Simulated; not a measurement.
Reaction (substitution at a C–C bond): `Cc1ccncc1` + `NB(N)O` → `COB(N)N` + pyridine

Computed with an electronic-structure code on PBE0-D4/def2-TZVP structures; ΔE is electronic, products minus reactants. CCSD(T)/CBS is the MP2 limit (def2-TZVPP, def2-QZVPP) plus CCSD(T) − MP2 in def2-TZVPP, frozen cores. Functionals use def2-TZVPP. HSE06 is defined as in plane-wave codes. Each species was taken in one conformer, which may not be the lowest.

| level | ΔE (kJ/mol) |
| --- | --- |
| r2SCAN0 | 65.4 |
| HSE06 | 65.0 |

Problem. What does CCSD(T)/CBS give? (Estimate.)

Solution. The calculation gave: +66.1 kJ/mol. The listed levels differ from it by -0.7, -1.1 kJ/mol.

Largest T1 diagnostic among the species: 0.012.

At CCSD(T), def2-SVP lies −5.4 kJ/mol from the extrapolated value and def2-TZVPP −1.7 kJ/mol. Leaving LDA and LC-ωPBE aside and taking each functional with its dispersion term where it has one, the values, not all of them listed here, spread over 10.0 kJ/mol, from BLYP-D4 to PBE-QIDH.

CCSD(T)/CBS has its own doubt, a few kJ/mol and more with outer-core shells, so smaller differences from it don't rank the levels.

Wall times of runs on species here: PBE0-D4/def2-TZVP vibrational analysis (4 runs), 1.8 to 4.3 min each. They ran on 2 to 4 threads of various AMD EPYC and Arm Neoverse processors (where recorded), plus one NVIDIA H100 GPU for one of the runs. Some shared hosts and GPUs; development build.
